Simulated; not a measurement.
Species: Bh2+. Configuration: [Rn] 5f14 6d4 7s1. All-electron calculation, Dirac Kohn-Sham, BP86, spin-unpolarised, spherical densities, finite nucleus; open shells fill j = l - 1/2 first; Fermi nuclear charge, rms radius 5.97 fm (estimated from 0.836 A^(1/3) + 0.57 fm). Program: a radial shooting solver on a logarithmic mesh with Libxc functionals.

Normalised radial functions P(r) = r R(r) (large component), r in bohr:

```
   r/bohr * 7s1/2 (the largest magnitude, 0.741, reaches the edge; | marks zero)
0.0008711                             | *
 0.001022                             | *
  0.00119                             | *
 0.001397                             | *
 0.001626                             | *
 0.001893                             | *
 0.002221                             | *
 0.002586                             | *
  0.00301                             | *
 0.003532                             | *
 0.004112                             | *
 0.004787                             | *
 0.005618                             | *
  0.00654                             | *
 0.007675                             |*
 0.008935                             |*
   0.0104                             *
  0.01221                             *
  0.01421                            *|
  0.01654                           * |
  0.01941                          *  |
   0.0226                          *  |
  0.02631                          *  |
  0.03088                          *  |
  0.03594                          *  |
  0.04218                           * |
  0.04911                             *
  0.05717                             | *
  0.06709                             |   *
   0.0781                             |    *
  0.09092                             |    *
   0.1067                             |  *
   0.1242                             *
   0.1458                          *  |
   0.1697                       *     |
   0.1975                       *     |
   0.2318                        *    |
   0.2699                            *|
   0.3142                             |   *
   0.3687                             |       *
   0.4292                             |        *
   0.4997                             |    *
   0.5864                           * |
   0.6826                    *        |
   0.8011                *            |
   0.9326                *            |
    1.086                     *       |
    1.274                             |*
    1.483                             |          *
    1.727                             |                   *
    2.026                             |                        *
    2.359                             |                          *
    2.746                             |                        *
    3.223                             |                   *
    3.752                             |             *
    4.403                             |       *
    5.125                             |   *
    5.967                             | *
    7.002                             |*
    8.152                             *
```

7s1/2: eigenvalue -22.620 eV, 6 radial nodes at r = 0.0113, 0.0489, 0.127, 0.274, 0.563, 1.25 bohr, <r> = 2.59 bohr, 90 % of the charge inside 3.69 bohr.

The calculation behind this took 0.17 s of wall time on one thread (processor not recorded).
